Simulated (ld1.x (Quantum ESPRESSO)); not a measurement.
**Configuration tests for tin (TM)**

- Element: Sn
- Generator: ld1.x (Quantum ESPRESSO) 7.5
- Type: norm-conserving Troullier–Martins (Kleinman–Bylander form)
- Functional: PBEsol
- Relativity: fully relativistic
- Frozen core: [Ar] 3d10
- Valence charge: 22
- Reference configuration: 4s2 4p6 4d10 5s2 5p2
- Partial waves: 4p (bound): rc 1.00 bohr; 4d (bound): rc 1.35 bohr; 4s (bound): rc 1.00 bohr
- Local potential: the s channel
- Core correction: a·sin(br)/r model core, default radius (core density twice the valence density)

Open shells are filled in proportion to 2j + 1 (rel_dist='average').

Occupied shells without a wave of their own: 5p, 5s. They enter only through the test configuration that unscreens the potential, and ld1.x also counts them in the model core charge.

Energies are relative to the spin-unpolarised reference configuration 4s2 4p6 4d10 5s2 5p2; without spin polarisation the order of configurations can differ from experiment.

ld1.x takes every shell without a wave as core, so the model core holds the 5p, 5s electrons as well and exchange and correlation see them twice. This cancels in the reference configuration, but the file is broken for other ones, and its errors say nothing about a proper core correction.

| valence configuration | charge | ΔE all-electron (eV) | error AE − PS (meV) |
| --- | --- | --- | --- |
| 4s2 4p6 4d10 5s2 5p1 | +1 | 6.911 | -313 |
| 4s2 4p6 4d10 5s2 5p0 | +2 | 20.901 | -1090 |
| 4s2 4p6 4d10 5s1 5p0 | +3 | 51.914 | -2559 |
| 4s2 4p6 4d10 5s0 5p4 | 0 | 14.207 | -655 |
| 4s1 4p6 4d10 5s2 5p2 | +1 | 141.952 | -12 |
| 4s2 4p6 4d10 5s2 5p1.5 | +0.5 | 2.632 | -106 |
| 4s2 4p6 4d10 5s2 5p2.3 | -0.3 | -0.856 | +21 |

Levels in the configuration 4s2 4p6 4d10 5s1 5p0:

| level | all-electron (eV) | pseudo (eV) |
| --- | --- | --- |
| 4s j=1/2 | -163.196 | -164.056 |
| 4p j=1/2 | -124.299 | -125.138 |
| 4p j=3/2 | -116.692 | -117.521 |
| 4d j=3/2 | -55.682 | -56.484 |
| 4d j=5/2 | -54.616 | -55.419 |
| 5s j=1/2 | -35.953 | -37.706 |

A Bessel basis up to 400 Ry misses an occupied level by 0.14 Ry, so cutoffs and ghosts were not judged. The potential misses its own reference levels by up to 0.4 eV.

Cost: the run behind this took 2 s of wall time on one thread (processor not recorded).
